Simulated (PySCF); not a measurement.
Question: What does the PBE0-D3(BJ)/def2-SVP structure of `C1CC1[NH2+][BH3-]` look like in three dimensions?

Answer: 
Z-matrix in Å and degrees, rows numbered from 1:
```
B 
N   1  1.6308
C   2  1.4536  1  115.28
C   3  1.4860  2  118.76  1   -86.10
C   3  1.4967  2  120.56  1  -157.10
H   1  1.2263  2  104.91  3  -179.10
H   1  1.2261  2  105.46  3   -59.53
H   1  1.2242  2  106.07  3    60.84
H   2  1.0221  1  107.82  3   122.54
H   2  1.0217  1  108.04  3  -123.55
H   3  1.0928  2  110.85  1    56.23
H   4  1.0922  3  117.94  5  -109.52
H   4  1.0939  3  117.28  5   108.34
H   5  1.0930  3  118.12  4   108.88
H   5  1.0947  3  118.08  4  -107.29
```

Of the pairs four or more bonds apart, H10···H13 is among the closest relative to their van der Waals radii: 2.45 Å, 102 % of the sum of Bondi's values. N2 (nitrogen bonded to B, C and 2 H) is distorted tetrahedral (angles from 105.8° to 115.3°). The 3-membered ring C3–C4–C5 has internal angles of 59.3° to 60.6°. B1 (four-coordinate boron) is distorted tetrahedral (angles from 104.9° to 113.2°).

Theory: PySCF, PBE0-D3(BJ)/def2-SVP geometry optimisation, gas phase.

Point group: C1 (no symmetry element, even within 0.4 Å). Whether it is a minimum is left open (no frequencies). One conformer, not necessarily the lowest (B1–N2–C3–C4 -86°).

The PBE0-D3(BJ)/def2-SVP geometry optimisation behind this (15 atoms in its input) took 39 s on one thread of Intel Xeon Platinum 8488C, with a peak memory of 0.51 GiB. The host was shared with other jobs, which can slow a run.
